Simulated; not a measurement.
Species: Fr2+. Configuration: [Xe] 4f14 5d10 6s1.5 6p5 6d0.5 (fractional occupations, a model configuration).

All-electron calculation, Dirac Kohn-Sham, PBE, spin-unpolarised, spherical densities, finite nucleus; open shells are shared between the two j in proportion to 2j + 1; Fermi nuclear charge, rms radius 5.6951 fm. Program: a radial shooting solver on a logarithmic mesh with Libxc functionals.

Energy parts (hartree):
| part | energy |
|---|---|
| total | -24316.8155 |
| kinetic | 28948.1916 |
| electron-nucleus | -61995.1481 |
| Hartree | 9162.3822 |
| exchange-correlation | -432.2413 |

Orbitals (lengths in bohr, moments of r in powers of bohr; r(90%) holds 90 % of the orbital's charge):
orbital     occ.  eigenvalue (hartree)  r(90%)
1s1/2          2             -3716.078  0.0273
2s1/2          2             -679.7496  0.0969
2p1/2          2             -654.7087  0.0843
2p3/2          4             -547.8134  0.0969
3s1/2          2             -168.1622   0.236
3p1/2          2             -156.7001   0.227
3p3/2          4             -132.4455   0.251
3d3/2          4             -113.7587   0.226
3d5/2          6             -108.7037   0.233
4s1/2          2             -41.19344   0.502
4p1/2          2             -36.10290   0.507
4p3/2          4             -29.96723   0.557
4d3/2          4             -21.71073   0.572
4d5/2          6             -20.56888   0.587
4f5/2          6              -9.77657   0.618
4f7/2          8              -9.49652   0.626
5s1/2          2              -8.78790    1.06
5p1/2          2              -6.91610    1.13
5p3/2          4              -5.60067    1.25
5d3/2          4              -2.89006    1.49
5d5/2          6              -2.70634    1.54
5f5/2          0              -0.30290    4.40
5f7/2          0              -0.29538    4.54
6s1/2        1.5              -1.66464    2.46
6p1/2    1.66667              -1.17522    2.82
6p3/2    3.33333              -0.98315    3.16
6d3/2        0.2              -0.44818    4.75
6d5/2        0.3              -0.43306    4.89
7s1/2          0              -0.46806    5.69

The highest occupied level is 6d5/2 at -11.784 eV. The configuration is held as typed, so some empty levels lie below it. The electron density at the nucleus is 4.086e+06 e/bohr^3.

Run time: the run behind this took 0.16 s of wall time on one thread (processor not recorded).
